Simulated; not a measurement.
Relaxation path of Ga3O2 (start arrangement: planar ring, atoms in the order Ga-O-Ga-O-Ga). Level of theory: PBE-D3(BJ)/def2-TZVP, unrestricted.

```xyz
5

Ga     1.7598     0.0000     0.0000
O      0.5438     1.6736     0.0000
Ga    -1.4237     1.0344     0.0000
O     -1.4237    -1.0344     0.0000
Ga     0.5438    -1.6736     0.0000
```
Charge 0, spin multiplicity 2.

Energy above the end point at the optimiser's evaluations (trial steps that it rejected included):

```
evaluation | kcal/mol
        1 | ############################## 86.40
        2 | ######### 27.17
        3 | ### 9.50
        4 | ## 4.70
        5 | # 3.30
        6 | # 2.17
        7 |  1.37
        8 |  0.77
        9 |  0.38
       10 |  0.13
       11 |  0.20
       12 |  0.12
       13 |  0.06
       14 |  0.01
       15 |  0.00
       16 |  0.00
       17 |  0.00
```

Distances along the way (Å):

```tsv
evaluation	Ga1–Ga5
1	2.07
4	3.21
7	4.38
10	5.50
13	5.84
17	6.01
```

Outcome: the atoms rearrange to a network that is a bent chain Ga–O–Ga–O–Ga; very flat minimum (lowest mode 16 cm⁻¹; its symmetry is not resolved) (C2v). The multiplicity was held at 2; other spin states were not compared, and one may lie lower. <S²> = 0.75.
